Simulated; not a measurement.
PBE exchange is replaced step by step with exact exchange (0 % is PBE, 25 % PBE0; no dispersion term), basis def2-SVP. System: cis-WO2(fmdMe)2 (C6H14N4O2W). The state is a singlet with charge 0. Geometry: PBE-D4/def2-SVP.

Geometry of the singlet:

```
atom    x (Å)    y (Å)    z (Å)
  W1  -0.7561   0.0921  -1.2099
  O2  -2.4843   0.0429  -1.3601
  O3  -0.1262   0.2746  -2.8167
  N4  -0.7733  -0.9012   0.9519
  C5  -1.0074  -0.7280   2.3551
  C6  -0.2948  -1.9864   0.4073
  N7  -0.1190  -1.8818  -0.9278
  C8   0.3877  -2.9338  -1.7767
  H9  -0.3787   0.0963   2.7615
 H10  -0.7820  -1.6485   2.9411
 H11  -2.0655  -0.4477   2.5486
 H12  -0.0326  -2.9189   0.9623
 H13  -0.4228  -3.4082  -2.3727
 H14   0.8811  -3.7266  -1.1736
 H15   1.1304  -2.5285  -2.4929
 N16  -0.6497   1.9758  -0.3033
 C17  -1.5607   3.0778  -0.1036
 C18   0.6297   1.9457   0.1285
 N19   1.2540   0.8426  -0.1824
 C20   2.6006   0.5328   0.1976
 H21  -1.7034   3.6680  -1.0354
 H22  -1.1846   3.7648   0.6853
 H23  -2.5571   2.7041   0.2066
 H24   1.0745   2.7921   0.7050
 H25   2.6297  -0.3709   0.8474
 H26   3.0889   1.3667   0.7524
 H27   3.2216   0.3040  -0.6955
```

In the def2 sets W takes a core potential; there is no spin–orbit coupling.

```json
{"exact exchange (%)": "5", "HOMO (eV)": "-5.37", "LUMO (eV)": "-1.94", "gap (eV)": "3.43"}
{"exact exchange (%)": "10", "HOMO (eV)": "-5.61", "LUMO (eV)": "-1.78", "gap (eV)": "3.83"}
{"exact exchange (%)": "15", "HOMO (eV)": "-5.85", "LUMO (eV)": "-1.61", "gap (eV)": "4.23"}
{"exact exchange (%)": "25", "HOMO (eV)": "-6.34", "LUMO (eV)": "-1.28", "gap (eV)": "5.06"}
{"exact exchange (%)": "35", "HOMO (eV)": "-6.83", "LUMO (eV)": "-0.94", "gap (eV)": "5.89"}
{"exact exchange (%)": "50", "HOMO (eV)": "-7.59", "LUMO (eV)": "-0.42", "gap (eV)": "7.17"}
```

**Question.** Fit a straight line to the column «gap (eV)» against the share of exact exchange and predict its value at 0 %.

**Answer.** With x = exact exchange (%) and y = gap (eV): mean x = 23.33, mean y = 4.935; Σ(x − x̄)(y − ȳ) = 119.1, Σ(x − x̄)² = 1433; slope b = 0.08311, intercept a = ȳ − b·x̄ = 2.996. The residuals of the fitted rows reach 0.02. At x = 0 the line gives 2.996 + (0.08311 × 0) = 3.00; the run gave 3.03, 0.03 more than the line.

Timing: 7 timed runs behind this (inputs of 27 atoms) needed 9.5 to 13 s of wall time each (median 11 s), on one NVIDIA H100 GPU, with 2 threads of AMD EPYC 7R13. For example: PBE-D4/def2-SVP single point, 9.5 s. Launch command: `dft run in.yaml --threads 2 --pin off --events-out ev --progress --plain --max-ram 32768MiB --backend cuda --devices 0, --max-vram 18GiB`. The hosts and some GPUs were shared, so the times are rough. The program was a development build.
